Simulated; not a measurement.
Ta V, 69 electrons, occupied as [Kr] 4d10 4f14 5p6 5d1 6s2 (not the ground configuration).

Method: Dirac Kohn-Sham, LDA (Slater exchange, Perdew-Wang correlation), spin-unpolarised, spherical densities, finite nucleus; open shells are shared between the two j in proportion to 2j + 1; Fermi nuclear charge, rms radius 5.3507 fm; computed with a radial shooting solver on a logarithmic mesh with Libxc functionals.

Energy parts (hartree):
total: -15605.2464
kinetic: 17504.8441
electron-nucleus: -38775.8592
Hartree: 5971.5727
exchange-correlation: -305.8041

Orbitals (lengths in bohr, moments of r in powers of bohr; r(max) is where P^2 peaks; r(90%) holds 90 % of the orbital's charge):
1s1/2: occ. 2; eigenvalue (hartree) -2471.700; <r^4> 6.224e-07; r(max) 0.01169; r(90%) 0.0340; <r> 0.01868; small-component weight 7.55e-02
2s1/2: occ. 2; eigenvalue (hartree) -426.2861; <r^4> 0.00009360; r(max) 0.06710; r(90%) 0.122; <r> 0.07839; small-component weight 1.71e-02
2p1/2: occ. 2; eigenvalue (hartree) -407.7311; <r^4> 0.00005645; r(max) 0.04993; r(90%) 0.108; <r> 0.06489; small-component weight 1.71e-02
2p3/2: occ. 4; eigenvalue (hartree) -361.1022; <r^4> 0.00008129; r(max) 0.05667; r(90%) 0.118; <r> 0.07273; small-component weight 1.55e-02
3s1/2: occ. 2; eigenvalue (hartree) -99.30056; <r^4> 0.003476; r(max) 0.1891; r(90%) 0.301; <r> 0.2045; small-component weight 5.60e-03
3p1/2: occ. 2; eigenvalue (hartree) -91.01300; <r^4> 0.003072; r(max) 0.1770; r(90%) 0.292; <r> 0.1943; small-component weight 5.55e-03
3p3/2: occ. 4; eigenvalue (hartree) -80.97622; <r^4> 0.004025; r(max) 0.1910; r(90%) 0.313; <r> 0.2089; small-component weight 5.08e-03
3d3/2: occ. 4; eigenvalue (hartree) -66.89696; <r^4> 0.002745; r(max) 0.1496; r(90%) 0.285; <r> 0.1830; small-component weight 4.97e-03
3d5/2: occ. 6; eigenvalue (hartree) -64.70821; <r^4> 0.002981; r(max) 0.1534; r(90%) 0.291; <r> 0.1875; small-component weight 4.84e-03
4s1/2: occ. 2; eigenvalue (hartree) -21.95511; <r^4> 0.08256; r(max) 0.4295; r(90%) 0.660; <r> 0.4590; small-component weight 1.84e-03
4p1/2: occ. 2; eigenvalue (hartree) -18.53525; <r^4> 0.09052; r(max) 0.4294; r(90%) 0.677; <r> 0.4646; small-component weight 1.75e-03
4p3/2: occ. 4; eigenvalue (hartree) -16.21760; <r^4> 0.1190; r(max) 0.4590; r(90%) 0.725; <r> 0.4979; small-component weight 1.57e-03
4d3/2: occ. 4; eigenvalue (hartree) -10.57667; <r^4> 0.1547; r(max) 0.4564; r(90%) 0.775; <r> 0.5164; small-component weight 1.38e-03
4d5/2: occ. 6; eigenvalue (hartree) -10.15053; <r^4> 0.1687; r(max) 0.4658; r(90%) 0.792; <r> 0.5278; small-component weight 1.33e-03
4f5/2: occ. 6; eigenvalue (hartree) -3.11209; <r^4> 0.5080; r(max) 0.4375; r(90%) 1.02; <r> 0.6175; small-component weight 9.31e-04
4f7/2: occ. 8; eigenvalue (hartree) -3.03744; <r^4> 0.5401; r(max) 0.4426; r(90%) 1.04; <r> 0.6264; small-component weight 9.12e-04
5s1/2: occ. 0; eigenvalue (hartree) -4.73220; <r^4> 2.364; r(max) 0.9771; r(90%) 1.53; <r> 1.069; small-component weight 4.30e-04
5p1/2: occ. 2; eigenvalue (hartree) -3.68768; <r^4> 3.401; r(max) 1.042; r(90%) 1.68; <r> 1.161; small-component weight 3.65e-04
5p3/2: occ. 4; eigenvalue (hartree) -3.31600; <r^4> 4.497; r(max) 1.119; r(90%) 1.80; <r> 1.245; small-component weight 3.22e-04
5d3/2: occ. 0.4; eigenvalue (hartree) -1.87434; <r^4> 12.63; r(max) 1.357; r(90%) 2.34; <r> 1.579; small-component weight 2.00e-04
5d5/2: occ. 0.6; eigenvalue (hartree) -1.82998; <r^4> 13.67; r(max) 1.387; r(90%) 2.39; <r> 1.612; small-component weight 1.93e-04
6s1/2: occ. 2; eigenvalue (hartree) -1.53981; <r^4> 54.78; r(max) 2.230; r(90%) 3.35; <r> 2.377; small-component weight 1.07e-04
6p1/2: occ. 0; eigenvalue (hartree) -1.25117; <r^4> 86.51; r(max) 2.492; r(90%) 3.75; <r> 2.659; small-component weight 8.90e-05
6p3/2: occ. 0; eigenvalue (hartree) -1.17477; <r^4> 106.5; r(max) 2.644; r(90%) 3.95; <r> 2.805; small-component weight 8.23e-05

The highest occupied level is 6s1/2 at -41.900 eV. The configuration is held as typed, so some empty levels lie below it. Summed over all electrons, <r^2> = 38.36 bohr^2, which gives a Langevin (diamagnetic) susceptibility term of -30.4 x 10^-6 cm^3/mol. The electron density at the nucleus is 1.306e+06 e/bohr^3.

Cost: the calculation behind this took 0.22 s of wall time on one thread (processor not recorded).
